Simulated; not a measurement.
Values are calculated unless marked as measured or tabulated.
The einsteinium ion Es2+, configuration [Rn] 5f11.

Code: a radial shooting solver on a logarithmic mesh with Libxc functionals. Model: scalar-relativistic Kohn-Sham, PBE, spin-unpolarised, spherical densities, finite nucleus; Fermi nuclear charge, rms radius 5.85 fm (estimated from 0.836 A^(1/3) + 0.57 fm).

Energy parts (hartree):
total: -33793.8198
kinetic: 41065.6756
electron-nucleus: -86719.4306
Hartree: 12399.6723
exchange-correlation: -539.7370

Orbitals (lengths in bohr, moments of r in powers of bohr; <r^-3> diverges for s and p1/2; r(max) is where P^2 peaks):
| orbital | occ. | eigenvalue (hartree) | r(max) | <1/r> | <r^-3> | <r> |
|---|---|---|---|---|---|---|
| 1s | 2 | -5108.221 | 0.007065 | 140.8 | - | 0.01220 |
| 2s | 2 | -983.4993 | 0.04297 | 33.26 | - | 0.05115 |
| 2p | 6 | -794.4249 | 0.03756 | 26.56 | 65330 | 0.04873 |
| 3s | 2 | -254.4051 | 0.1223 | 12.16 | - | 0.1322 |
| 3p | 6 | -202.7875 | 0.1269 | 10.31 | 16320 | 0.1382 |
| 3d | 10 | -162.9118 | 0.1042 | 9.474 | 1686 | 0.1262 |
| 4s | 2 | -67.86078 | 0.2713 | 5.331 | - | 0.2841 |
| 4p | 6 | -51.04790 | 0.2936 | 4.593 | 4459 | 0.3093 |
| 4d | 10 | -35.85889 | 0.2960 | 4.144 | 426.0 | 0.3197 |
| 4f | 14 | -20.39968 | 0.2536 | 3.806 | 97.99 | 0.3100 |
| 5s | 2 | -15.90463 | 0.5532 | 2.461 | - | 0.5780 |
| 5p | 6 | -10.53296 | 0.6188 | 2.095 | 1140 | 0.6550 |
| 5d | 10 | -5.36473 | 0.6906 | 1.757 | 91.16 | 0.7580 |
| 5f | 11 | -0.69963 | 0.8470 | 1.178 | 10.52 | 1.143 |
| 6s | 2 | -2.66480 | 1.164 | 1.038 | - | 1.277 |
| 6p | 6 | -1.43544 | 1.419 | 0.7960 | 167.9 | 1.620 |

The highest occupied level is 5f at -19.038 eV. Summed over all electrons, <r^2> = 53.31 bohr^2, which gives a Langevin (diamagnetic) susceptibility term of -42.2 x 10^-6 cm^3/mol. The density falls to 0.001 e/bohr^3 at r = 3.54 bohr. The electron density at the nucleus is 1.256e+07 e/bohr^3 (large components only).

The calculation behind this needed 0.24 s of wall time on one thread (processor not recorded).
